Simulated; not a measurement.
Results of a calculation; reference values are marked as such.
Coulomb parameter of the 6d shell of neutral seaborgium in the model configuration [Rn] 5f14 6d2 7s2 7p2, as a second difference U = [E(n + 0.25) + E(n - 0.25) - 2 E(n)] / (0.25)^2 with all orbitals relaxed. "Bare": the charge of the atom changes with n. "Screened": the 7p shell takes up the change at fixed total charge, which measures U(6d,6d) + U(7p,7p) - 2 U(6d,7p). Code: a radial shooting solver on a logarithmic mesh with Libxc functionals. Model: scalar-relativistic Kohn-Sham, r2SCAN, spin-unpolarised, spherical densities, finite nucleus; meta-GGA in the generalised Kohn-Sham scheme; Fermi nuclear charge, rms radius 5.97 fm (estimated from 0.836 A^(1/3) + 0.57 fm). Estimate both.

Answer. U(bare) = 7.757 eV, U(screened by 7p) = 1.381 eV, against the Slater integral F0(6d,6d) = 11.696 eV with frozen orbitals. The step up makes a negative ion, whose loosely bound charge lowers the bare value.

Time and hardware: 5 timed runs behind this needed 0.18 to 0.19 s of wall time each (median 0.18 s), on one thread (processor not recorded).
